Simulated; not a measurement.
Spin states of NiH, started linear. Each multiplicity (2, 4) was relaxed separately from this start (or a copy with other small noise):

```xyz
2

Ni    -0.0368    -0.0080    -0.8094
H      0.0368     0.0080     0.8094
```

Charge 0. Energies are electronic, without zero-point terms. Only these multiplicities were tried. The multiplicity alone is fixed; the spatial state is the one that the search reached.

**Question.** Give the order of the spin states from PBE/def2-TZVP (unrestricted).

**Answer.** Doublet < quartet. The doublet lies lowest; the quartet follows 42.9 kcal/mol above it.

| state | ΔE (kcal/mol) | <S²> | point group | bonding | Hessian |
|---|---|---|---|---|---|
| doublet | 0.0 | 0.76 | C∞v | same bonds | minimum |
| quartet | 42.9 | 3.75 | C∞v | same bonds | minimum |

- doublet: Bonds (Å): Ni1–H2 1.470.
- quartet: Bond lengths (Å): Ni1–H2 1.606.
